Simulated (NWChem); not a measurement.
```csv
,SMILES,formula,geometry optimised at
A,F[Te]SC,CH3FSTe,PBE0/def2-SVP
B,CS[Te]Br,CH3BrSTe,PBE0/def2-SVP
C,S(C)[Te]Cl,CH3ClSTe,PBE0/def2-SVP
D,CS[Te]I,CH3ISTe,PBE0/def2-SVP
```

### Question
Rank by static isotropic polarisability, lowest first, as NWChem gives it at B3LYP/def2-SVPD; def2 core potentials past Kr. Flexible species stand in one conformer each, which need not be the lowest.

### Answer
A (77.5 bohr³), C (94.0 bohr³), B (103.4 bohr³), D (119.5 bohr³)
